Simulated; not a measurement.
Values are calculated unless marked as measured or tabulated.
Species: Lv. Configuration: [Rn] 5f14 6d10 7s1 7p4 7d1 (a chosen configuration; the ground configuration is not known). Code: a radial shooting solver on a logarithmic mesh with Libxc functionals. Model: Dirac Kohn-Sham, PBEsol, spin-unpolarised, spherical densities, finite nucleus; open shells fill j = l - 1/2 first; Fermi nuclear charge, rms radius 6.12 fm (estimated from 0.836 A^(1/3) + 0.57 fm).

Normalised radial functions P(r) = r R(r) (large component), r in bohr:

```
   r/bohr * 7p3/2 (the largest magnitude, 0.657, reaches the edge; | marks zero)
0.0005166                             *
0.0008759                             *
 0.001497                             *
 0.002538                             *
 0.004304                             |*
 0.007356                             |*
  0.01247                             | *
  0.02115                             |  *
  0.03586                             | *
  0.06129                          *  |
   0.1039                          *  |
   0.1762                             |    *
   0.3011                           * |
   0.5106                        *    |
   0.8657                             |            *
    1.468                       *     |
    2.509  *                          |
    4.254             *               |
    7.212                          *  |
    12.33                             *
     20.9                             *
```

7p3/2: eigenvalue -7.119 eV, 5 radial nodes at r = 0.0464, 0.128, 0.282, 0.585, 1.32 bohr, <r> = 3.07 bohr, 90 % of the charge inside 4.52 bohr.

Run time: the calculation behind this took 0.27 s of wall time on one thread (processor not recorded).
